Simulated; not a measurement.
The numbers below are computed, except where a source is named.
Q: Valence configurations of the mendelevium ion Md2+ (all share [Rn]). Code: a radial shooting solver on a logarithmic mesh with Libxc functionals. Model: Dirac Kohn-Sham, PBE, spin-unpolarised, spherical densities, point nucleus; open shells fill j = l - 1/2 first. Order these by energy: 5f12 7s1; 5f11.5 6d0.5 7p1; 5f12 6d0.5 7p0.5; 5f10 6d0.5 7p2.5; 5f12.5 6d0.5; 5f10.5 7s1 7p1.5; 5f13; 5f12.5 7s0.5; 5f12.5 7p0.5; 5f11 7s1 7p1.

A: From the lowest, in eV above it: 5f13 0.000; 5f12.5 7s0.5 2.071; 5f12.5 6d0.5 3.157; 5f12.5 7p0.5 4.370; 5f12 7s1 5.244; 5f12 6d0.5 7p0.5 8.461; 5f11.5 6d0.5 7p1 15.152; 5f11 7s1 7p1 20.439; 5f10.5 7s1 7p1.5 30.293; 5f10 6d0.5 7p2.5 45.453. NIST lists [Rn] 5f13 as the ground configuration; this level of theory agrees among the configurations tried. The energies are those of spherical spin-averaged densities, not of single terms.

Run times: 10 timed runs behind this took 0.23 to 0.27 s of wall time each (median 0.24 s), on one thread (processor not recorded).
